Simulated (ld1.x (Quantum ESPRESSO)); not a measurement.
Logarithmic derivatives: rubidium, TM

* Element: Rb (Z = 37)
* Generator: ld1.x (Quantum ESPRESSO) 7.5
* Type: norm-conserving Troullier–Martins (Kleinman–Bylander form)
* Functional: LDA (PZ)
* Relativity: fully relativistic
* Frozen core: [Ar] 3d10
* Valence charge: 9
* Reference configuration: 4s2 4p6 4d0.5 5s0.5 5p0
* Partial waves: 4s (bound): rc 2.30 bohr; 4p (bound): rc 2.00 bohr; 4d (bound): rc 4.20 bohr
* Local potential: all-electron potential smoothed inside 2.15 bohr (lloc = -1)
* Core correction: none

Open shells are filled in proportion to 2j + 1 (rel_dist='average').

Occupied shells without a wave of their own: 5s. They enter only through the test configuration that unscreens the potential.

The phase is arctan(r·u′/u) with u = r·R(r), unwrapped; energies in Ry, scanned from -4 to 5 Ry. A pole is an energy at which the radial function vanishes at the test radius. The pseudo phase is shifted by a multiple of π to meet the all-electron one at the reference energy, and phase errors are pseudo minus all-electron; the curves can meet again beyond the range given. Levels narrower than the energy grid can be missing from the lists of poles.

Question: For each channel, where are the poles, and over which energies does the pseudopotential scatter like the atom?

Answer:

```json
{"channel": "s", "radius (bohr)": "4.57", "reference energy (Ry)": "-2.40", "poles, all-electron": "-2.39, 0.40, 3.15", "poles, pseudo": "-2.39, 0.38, 2.91", "unbroken range about the reference energy with phases within 0.05 rad": "below 1.2", "phase error 1 Ry above the reference energy (rad)": "-0.000"}
{"channel": "p1/2", "radius (bohr)": "4.57", "reference energy (Ry)": "-1.27", "poles, all-electron": "-1.26, 0.89, 3.75", "poles, pseudo": "-1.26, 0.96, 4.18", "unbroken range about the reference energy with phases within 0.05 rad": "below 0.0", "phase error 1 Ry above the reference energy (rad)": "+0.007"}
{"channel": "p3/2", "radius (bohr)": "4.57", "reference energy (Ry)": "-1.21", "poles, all-electron": "-1.20, 0.93, 3.81", "poles, pseudo": "-1.20, 0.95, 3.99", "unbroken range about the reference energy with phases within 0.05 rad": "below 1.8", "phase error 1 Ry above the reference energy (rad)": "+0.004"}
{"channel": "d3/2", "radius (bohr)": "4.57", "reference energy (Ry)": "-0.03", "poles, all-electron": "0.27, 2.02", "poles, pseudo": "0.28, 2.00, 3.57", "unbroken range about the reference energy with phases within 0.05 rad": "below 0.7", "phase error 1 Ry above the reference energy (rad)": "+0.403"}
{"channel": "d5/2", "radius (bohr)": "4.57", "reference energy (Ry)": "-0.03", "poles, all-electron": "0.28, 2.03", "poles, pseudo": "0.28, 1.96, 3.45", "unbroken range about the reference energy with phases within 0.05 rad": "below 0.7", "phase error 1 Ry above the reference energy (rad)": "+0.377"}
```

Phases in the p1/2 channel:

| E (Ry) | all-electron | pseudo |
| --- | --- | --- |
| -4.00 | 1.458 | 1.458 |
| -3.76 | 1.454 | 1.454 |
| -3.52 | 1.450 | 1.450 |
| -3.28 | 1.445 | 1.445 |
| -3.04 | 1.440 | 1.440 |
| -2.80 | 1.434 | 1.434 |
| -2.56 | 1.427 | 1.427 |
| -2.32 | 1.418 | 1.418 |
| -2.08 | 1.408 | 1.408 |
| -1.84 | 1.395 | 1.395 |
| -1.60 | 1.377 | 1.377 |
| -1.36 | 1.326 | 1.326 |
| -1.12 | -1.774 | -1.774 |
| -0.88 | -1.821 | -1.821 |
| -0.64 | -1.878 | -1.877 |
| -0.40 | -1.982 | -1.978 |
| -0.16 | -2.248 | -2.231 |
| 0.08 | -3.317 | -3.219 |
| 0.32 | -4.322 | -4.278 |
| 0.56 | -4.575 | -4.552 |
| 0.80 | -4.684 | -4.665 |
| 1.04 | -4.754 | -4.734 |
| 1.28 | -4.816 | -4.790 |
| 1.52 | -4.892 | -4.849 |
| 1.76 | -5.021 | -4.930 |
| 2.00 | -5.399 | -5.088 |
| 2.24 | -6.851 | -5.604 |
| 2.48 | -7.499 | -7.031 |
| 2.72 | -7.667 | -7.517 |
| 2.96 | -7.743 | -7.664 |
| 3.20 | -7.788 | -7.734 |
| 3.44 | -7.821 | -7.778 |
| 3.68 | -7.847 | -7.808 |
| 3.92 | -7.870 | -7.832 |
| 4.16 | -7.893 | -7.852 |
| 4.40 | -7.918 | -7.871 |
| 4.64 | -7.949 | -7.889 |
| 4.88 | -7.992 | -7.909 |

Cost: the run behind this took 1.9 s of wall time on one thread (processor not recorded).
